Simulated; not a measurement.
Kinetic energies: the exact non-interacting value of the Kohn-Sham orbitals and orbital-free approximations, as 100 (|E| - |E exact|)/|E exact|, negative where the magnitude is too small. Species: Tc39+ [He] 2s2; Cd2+ [Kr] 4d10; Th44+ [Kr] 4d10; Li+ [He]. Calculated with a radial shooting solver on a logarithmic mesh with Libxc functionals: non-relativistic Kohn-Sham, exchange-only B88, spin-polarised, spherical densities, point nucleus. Every spin shell is full or empty, so the densities are truly spherical. Functionals are evaluated on that one density, not self-consistently.

functional         Tc39+     Cd2+    Th44+      Li+
exact (hartree)  2244.47  5464.32  23142.7  7.23173
Thomas-Fermi      -11.26    -5.35    -4.85   -10.02
von Weizsacker    -13.64   -57.88   -63.80    0.00
TF + vW           +75.11   +36.77   +31.35   +89.98
TF + vW/5          +6.01    +3.07    +2.39    +9.98
LC94               -1.60    +0.07    -0.13    +0.71
APBEK              -1.56    +0.13    -0.10    +0.62
revAPBEK           -0.83    +0.31    +0.04    +1.50
Perdew 92          -1.64    -0.66    -0.82    +1.11
Thakkar            -1.45    -0.55    -0.91    +0.98
Pearson            -5.55    -0.93    -1.02    -3.78
LKT               +47.78   +19.50   +16.24   +60.37
PG1               +40.74   +15.33   +12.68   +52.81
DePristo-Kress     -2.72    -0.08    -0.34    +1.01
Ernzerhof          +0.24    -0.39    -0.58    +4.58

Run times: 4 timed runs behind this took 0.05 to 0.18 s of wall time each, on one thread (processor not recorded).
